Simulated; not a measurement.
`O/C(F)=N/[SiH3]` + `CC(=N)[SiH3]` → `C/C([SiH3])=N\[SiH3]` + `N=C(O)F`  (ligand exchange at the Si–N bond)

Program: an electronic-structure code. Geometries: PBE0-D4/def2-TZVP. ΔE: electronic, gas phase. CBS: MP2 limit from def2 TZ/QZ plus the TZ coupled-cluster correction, frozen cores. Double bonds are as drawn, so ΔE can hold a change between cis and trans. Each species was taken in one conformer, which may not be the lowest.

```
             level  ΔE (kcal/mol)
SCS-MP2/def2-QZVPP            6.2
    CCSD/CBS(def2)            6.0
```

(1) What does CCSD(T)/CBS give? (An estimate is asked.)

Largest T1 diagnostic among the species: 0.013.

Answers

(1) Computed: +5.9 kcal/mol. The listed levels differ from it by 0.3, 0.1 kcal/mol.

The D4 term adds −1.0 kcal/mol with B3LYP and −0.6 kcal/mol with PBE0; it sums over pairs of atoms, weighted by their polarisabilities, and B3LYP, whose exchange is more repulsive, gets the larger term.

B3LYP here is the variant with VWN-RPA as its local correlation; programs differ in this.

CCSD(T)/CBS has its own doubt, a few kJ/mol and more with outer-core shells, so smaller differences from it don't rank the levels.

Wall-clock times of runs on species here (6 to 14 atoms): MP2/def2-QZVPP single point (4 runs), 6.5 to 33 s each on 2 to 4 threads; PBE0-D4/def2-TZVP vibrational analysis (3 runs), 36 s to 3.3 min each on 2 threads. They ran on various AMD EPYC, Arm Neoverse and Intel Xeon processors. The hosts were shared, and the program was a development build.
